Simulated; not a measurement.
Reactions of AlClH2S2 (`[SH][Al]([SH])[Cl]`).

Calculated with an electronic-structure code (gas phase, PBE0-D4/def2-TZVP geometries, no zero-point term in ΔE). CCSD(T)/CBS adds triple-zeta CCSD(T) − MP2 to the extrapolated MP2 energy (def2 sets, frozen cores). This one scheme is used for every species, atoms too. Functionals use def2-TZVPP. Open shells (•) are unrestricted, without spin–orbit coupling. Spin–orbit coupling would lower the free atoms: a little for Al, Cl, S. def2 core potentials past Kr. Bonds to Br, Ge, In are less sure, by a few kJ/mol each and by 10 to 20 or more in all where they break to atoms, as the def2 sets lack core-valence functions. Scalar relativity is left out up to krypton. One conformer a species, not always the lowest.

| reaction | CCSD(T)/CBS(def2) (kJ/mol) |
| --- | --- |
| `[SH][Al]([SH])[Cl]` → `[SH][Al][Cl]`• + `[SH]`• | 404 |
| `[SH][Al]([SH])[Cl]` + H₂ → `[SH][AlH][SH]` + HCl | 143 |
| `[SH][Al]([SH])[Cl]` + H–F → `[F][Al]([SH])[Cl]` + H₂S | ? |
| `[SH][Al]([SH])[Cl]` → Al• + Cl• + 2 H• + 2 S• | 1854 |
| `[SH][Al]([SH])[Cl]` + HBr → `[SH][Al]([Cl])[Br]` + H₂S | -48 |
| `[SH][Al]([SH])[Cl]` + `BC[SiH2]F` → `[SH][AlH][SH]` + `BC[SiH](F)Cl` | ? |
| `[SH][Al]([SH])[Cl]` + HCl → `[SH][Al]([Cl])[Cl]` + H₂S | -46 |
| `[SH][Al]([SH])[Cl]` + H–F → `[F][Al]([SH])[SH]` + HCl | -17 |
| `[SH][Al]([SH])[Cl]` + `[CH3][In]([NH2])[Cl]` → `[NH2][Al]([SH])[SH]` + `[CH3][In]([Cl])[Cl]` | ? |
| `[SH][Al]([SH])[Cl]` + `C[CH2][GeH3]` → `[CH3][Al]([SH])[Cl]` + `S[CH2][GeH3]` | 112 |

**Question.** Fill in the missing values. (Best estimate.)

**Answer.** Computed: `[SH][Al]([SH])[Cl]` + H–F → `[F][Al]([SH])[Cl]` + H₂S: -64.8 kJ/mol; `[SH][Al]([SH])[Cl]` + `BC[SiH2]F` → `[SH][AlH][SH]` + `BC[SiH](F)Cl`: +51.7 kJ/mol; `[SH][Al]([SH])[Cl]` + `[CH3][In]([NH2])[Cl]` → `[NH2][Al]([SH])[SH]` + `[CH3][In]([Cl])[Cl]`: -29.9 kJ/mol.

Largest T1 diagnostic: 0.018, for Al•.

Wall-clock times of runs on species here (2 to 11 atoms): PBE0-D4/def2-TZVPP single point (21 runs), 0.05 to 8.6 s each on 2 to 4 threads; PBE0-D4/def2-TZVP relaxation (21 runs), 0.15 s to 2 min each on 2 to 4 threads; CCSD(T)/def2-TZVPP single point (21 runs), 0.1 s to 2.1 min each on 2 to 4 threads, plus one NVIDIA H100 GPU for 2 of the runs; PBE0-D4/def2-TZVP vibrational analysis (21 runs), 0.15 s to 3.2 min each on 2 to 4 threads. They ran on various AMD EPYC and Arm Neoverse processors (where recorded). Some hosts and some GPUs were shared, and the program was a development build.
